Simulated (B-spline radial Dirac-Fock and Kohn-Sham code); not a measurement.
Compton profile of U⁺

System: U⁺, configuration [Rn] 5f1 6d2 7s2 (an excited configuration).

The computed values come from an atomic code on a B-spline grid: the impulse approximation on configuration-average Dirac-Fock orbitals. pz is in atomic units of momentum; subshell profiles are per electron, for a selection of subshells; open shells are spread over both j values by their weights.

```tsv
pz	J total	J 2p3/2	J 3d5/2	J 5f5/2	J 7s1/2
0	13.08	0.0152	0.0252	0.171	1.45
0.1	12.80	0.0152	0.0252	0.171	1.32
0.15	12.48	0.0152	0.0252	0.171	1.17
0.21	12.00	0.0152	0.0252	0.171	0.951
0.31	11.17	0.0152	0.0252	0.171	0.588
0.46	10.16	0.0152	0.0252	0.171	0.226
0.67	9.243	0.0152	0.0252	0.171	0.0928
0.98	7.925	0.0152	0.0252	0.169	0.0810
1.4	6.326	0.0152	0.0252	0.159	0.0290
2.1	5.026	0.0152	0.0252	0.121	0.00734
3.1	3.795	0.0152	0.0252	0.0599	0.00429
4.5	2.635	0.0152	0.0251	0.0156	0.000841
6.6	1.909	0.0152	0.0249	0.00228	0.000544
9.6	1.163	0.0149	0.0235	0.00167	9.86e-05
14	0.6080	0.0141	0.0187	0.000862	6.36e-05
21	0.2781	0.0116	0.00935	0.000157	9.21e-06
30	0.1241	0.00750	0.00281	1.71e-05	6.74e-06
44	0.04620	0.00302	0.000393	< 1e-6	1.01e-06
65	0.01571	0.000685	2.89e-05	< 1e-6	< 1e-6
94	0.005555	0.000107	1.66e-06	< 1e-6	< 1e-6
140	0.001652	1.05e-05	< 1e-6	< 1e-6	< 1e-6
```

J(0) = 13.08. The 7s1/2 subshell gives the largest part, 22 %.

Mean momentum ⟨p⟩ by subshell (a.u.): 1s1/2 111, 2s1/2 39.6, 2p1/2 51.3, 2p3/2 41.3, 3s1/2 19.6, 3p1/2 23.3, 3p3/2 20.3, 3d3/2 24.4, 3d5/2 23.5, 4s1/2 10.5, 4p1/2 11.8, 4p3/2 10.6, 4d3/2 11.9, 4d5/2 11.5, 4f5/2 12.5, 4f7/2 12.3, 5s1/2 5.21, 5p1/2 5.60, 5p3/2 5.04, 5d3/2 5.11, 5d5/2 4.94, 5f5/2 3.92, 5f7/2 3.84, 6s1/2 2.31, 6p1/2 2.34, 6p3/2 2.04, 6d3/2 1.63, 6d5/2 1.56, 7s1/2 0.800.
